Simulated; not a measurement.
Species: the radium ion Ra82+. Configuration: [He] 2s2 2p2 (the NIST ground configuration). Calculated with a radial shooting solver on a logarithmic mesh with Libxc functionals: Dirac Kohn-Sham, PBE, spin-unpolarised, spherical densities, finite nucleus; open shells fill j = l - 1/2 first; Fermi nuclear charge, rms radius 5.7211 fm.

Normalised radial functions P(r) = r R(r) (large component), r in bohr:

r           1s1/2   2p1/2   2p3/2
0.0009054  2.3864  0.1435  0.0165
0.0009966  2.5492  0.1572  0.0197
0.001097   2.7209  0.1723  0.0235
0.001198   2.8860  0.1876  0.0276
0.001319   3.0746  0.2060  0.0330
0.001452   3.2719  0.2265  0.0393
0.001585   3.4603  0.2472  0.0462
0.001745   3.6735  0.2723  0.0550
0.001921   3.8944  0.3003  0.0655
0.002097   4.1028  0.3288  0.0768
0.002309   4.3358  0.3634  0.0912
0.002541   4.5734  0.4021  0.1083
0.002775   4.7939  0.4416  0.1267
0.003055   5.0358  0.4896  0.1501
0.003362   5.2768  0.5433  0.1776
0.003672   5.4947  0.5981  0.2070
0.004042   5.7264  0.6647  0.2444
0.004449   5.9484  0.7391  0.2880
0.004858   6.1401  0.8149  0.3342
0.005348   6.3324  0.9067  0.3924
0.005886   6.5027  1.0087  0.4598
0.006428   6.6351  1.1120  0.5306
0.007075   6.7491  1.2361  0.6188
0.007788   6.8260  1.3729  0.7196
0.008505   6.8596  1.5098  0.8242
0.009362   6.8512  1.6721  0.9526
0.01031    6.7916  1.8482  1.0970
0.01125    6.6887  2.0213  1.2440
0.01239    6.5214  2.2223  1.4209
0.01363    6.2954  2.4348  1.6151
0.01489    6.0370  2.6377  1.8077
0.01639    5.7015  2.8654  2.0328
0.01804    5.3143  3.0958  2.2713
0.0197     4.9199  3.3054  2.4989
0.02169    4.4549  3.5265  2.7528
0.02387    3.9645  3.7331  3.0069
0.02607    3.5035  3.9029  3.2340
0.02869    3.0008  4.0587  3.4674
0.03158    2.5120  4.1748  3.6764
0.03449    2.0876  4.2389  3.8376
0.03796    1.6614  4.2546  3.9701
0.04179    1.2828  4.2072  4.0472
0.04563    0.9829  4.1043  4.0610
0.05023    0.7098  3.9259  4.0075
0.05529    0.4925  3.6804  3.8785
0.06038    0.3389  3.4021  3.6940
0.06646    0.2153  3.0502  3.4250
0.07316    0.1297  2.6622  3.0951
0.07989    0.0774  2.2899  2.7517
0.08794    0.0415  1.8834  2.3499
0.0968     0.0207  1.4947  1.9399
0.1057     0.0103  1.1683  1.5749
0.1164     0.0044  0.8568  1.2065
0.1281     0.0017  0.5992  0.8836
0.1399     0.0007  0.4123  0.6360
0.154      0.0002  0.2596  0.4218
0.1695     0.0001  0.1535  0.2636
0.1851     0.0000  0.0892  0.1618
0.2037     0.0000  0.0459  0.0887

1s1/2: eigenvalue -114088 eV, 0 radial nodes, <r> = 0.0145 bohr, 90 % of the charge inside 0.0268 bohr. 2p1/2: eigenvalue -27708 eV, 0 radial nodes, <r> = 0.0475 bohr, 90 % of the charge inside 0.0797 bohr. 2p3/2 (empty): eigenvalue -24389 eV, 0 radial nodes, <r> = 0.0566 bohr, 90 % of the charge inside 0.0913 bohr.

Timing: the run behind this needed 0.05 s (wall time) on one thread (processor not recorded).
